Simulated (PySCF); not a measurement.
Results of a calculation; reference values are marked as such.
**SiGeBH6SO3**

SiGeBH6SO3 is a small molecule (built as: Ge site whose three back bonds go to H, SSiH3, OB(OH)2), neutral, doublet. The structure, one conformer, was relaxed in the gas phase by PBE0-D3(BJ)/def2-SVP. No frequency run checks that it is a minimum.

SMILES: OB(O)[O][GeH][S][SiH3]

```csv
atom,x (Å),y (Å),z (Å)
Ge1,2.001,0.122,-0.084
S2,1.227,-0.691,1.844
Si3,-0.531,0.496,2.255
O4,1.059,-0.506,-1.488
B5,-0.264,-0.243,-1.680
O6,-0.903,0.629,-0.840
O7,-0.962,-0.832,-2.692
H8,3.389,-0.551,-0.282
H9,-1.773,-0.131,1.725
H10,-0.374,1.889,1.751
H11,-0.617,0.512,3.745
H12,-1.838,0.719,-1.047
H13,-0.403,-1.430,-3.198
```

EPR values by unrestricted B3LYP, IGLO-III on B O S Si, def2-TZVP-core on Ge, pcH-1 on H (-core: s and p functions uncontracted, three tight s functions added).

(1) Predict g and the largest hyperfine couplings. Where does the spin sit?

(2) How do the isotropic couplings move with BHandHLYP?

## Answers

(1) g = 1.9964, 2.0028, 2.0123. The spin sits on Ge1 (66 %, bonded to 1 O + 1 S + 1 H) by Mulliken populations.
```
atom  isotope  isotropic (MHz)  dipolar, principal values (MHz)
 Ge1     73Ge           -323.2                -51.7, 25.7, 26.1
  H8       1H            199.3                   -4.5, 0.0, 4.4
  O4      17O            -14.8                -33.5, 16.6, 16.9
  S2      33S             -1.9               -17.9, -16.5, 34.4
 Si3     29Si            -14.5                   -2.1, 0.7, 1.4
 H10       1H              3.1                  -2.2, -1.4, 3.5
```

(2) Ge1 -323.2 to -346.8 MHz, H8 199.3 to 198.5 MHz, O4 -14.8 to -20.0 MHz, S2 -1.9 to -1.1 MHz.

Hyperfine couplings lack scalar relativity, which matters from Cu on.

Of two timed runs behind this (inputs of 13 atoms), the shorter took 4.9 min of wall time and the longer 5.2 min, on one thread of Arm Neoverse V1. The hosts were shared with other jobs.
